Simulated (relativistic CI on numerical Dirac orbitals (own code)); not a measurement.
Sensitivity of the levels of Lr20+ to α and to the nuclear radius

Computed by Dirac-Coulomb-Breit CI, separate exchange-only KLI orbitals for each configuration, derivatives by finite differences, unscaled Slater integrals, QED left out (own radial code, finite nucleus).

Configurations in the expansion (outside the closed core [Xe] 4f14 5d10): 5f³6s², 5f⁵, 5f⁴6s, 5f6s²6p², 5f²6s²6p, 5f6s²6d², 5f²6s²6d, 5f6s²6p6d. Levels of other configurations are missing.

With x = (α/α₀)² − 1 an excitation energy changes as ω = ω₀ + qx; K = 2q/ω₀ is the relative enhancement. Terms are leading LS components, so labels can repeat. The field-shift factor is F = δν/δ⟨r²⟩ for the transition from the lowest level.

Lowest level 5f³6s² ⁴I°9/2.

```tsv
Level	ω₀ (cm⁻¹)	q (cm⁻¹)	K	F (GHz/fm²)
5f³6s² ⁴F°3/2	21937.2	-13370	-1.22	14.9
5f³6s² ⁴I°11/2	26017.6	25940	1.99	11.9
5f³6s² ⁴G°5/2	35898.6	-1413	-0.0787	6.53
5f³6s² ²G°9/2	39840.7	19660	0.987	15.8
5f³6s² ⁴I°13/2	42968.5	32150	1.5	17.2
5f³6s² ⁴S°3/2	46100.7	13390	0.581	25.4
5f³6s² ⁴F°5/2	47083.0	19250	0.818	17.7
5f³6s² ²G°7/2	48570.8	20930	0.862	17.6
5f³6s² ⁴I°15/2	55345.9	35210	1.27	17
5f³6s² ⁴G°7/2	57299.4	26400	0.921	15.2
5f³6s² ²H°11/2	64899.7	17290	0.533	30.2
5f³6s² ²P°1/2	66377.0	23100	0.696	16.7
5f³6s² ²K°13/2	66445.1	38750	1.17	26.9
```

At this charge energies of transitions that change n are usually good to better than 1 %, and those within a shell (Δn = 0) to a few per cent. Terms inside the open d or f shell come out 10 to 20 % too wide with unscaled integrals.
